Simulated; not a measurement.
Reaction (substitution at a C–C bond): `N#Cc1cccc(C#N)c1` + `OCF` → `N#COCF` + `N#Cc1ccccc1`

Gas-phase electronic energies from the program, PBE0-D4/def2-TZVP geometries. CCSD(T)/CBS is the MP2 limit (def2-TZVPP, def2-QZVPP) plus CCSD(T) − MP2 in def2-TZVPP, frozen cores. This one scheme is used for every species. DFT in def2-TZVPP. Each species was taken in one conformer, which may not be the lowest.

```
         level  ΔE (kJ/mol)
       PBE0-D4         81.2
       ωB97M-V         81.2
 HF/def2-QZVPP         75.5
CCSD/CBS(def2)         87.3
```

(1) What does CCSD(T)/CBS give? (Estimate.)

Largest T1 diagnostic among the species: 0.014.

## Answers

(1) The program gave: +88.5 kJ/mol. The listed levels differ from it by -7.3, -7.3, -13.0, -1.2 kJ/mol.

In def2-TZVPP, CCSD(T) changes the Hartree–Fock value by +10.4 kJ/mol (the triples alone add +1.2 kJ/mol) and MP2 changes it by +17.3 kJ/mol.

CCSD(T)/CBS has its own doubt, a few kJ/mol and more with outer-core shells, so smaller differences from it don't rank the levels.

Wall times of runs on species here: PBE0-D4/def2-TZVP vibrational analysis (3 runs), 24 s to 3.2 min each. They ran on 2 threads of AMD EPYC 7R13 (where recorded), plus one NVIDIA H100 GPU for 2 of the runs. Some shared hosts and GPUs; development build.
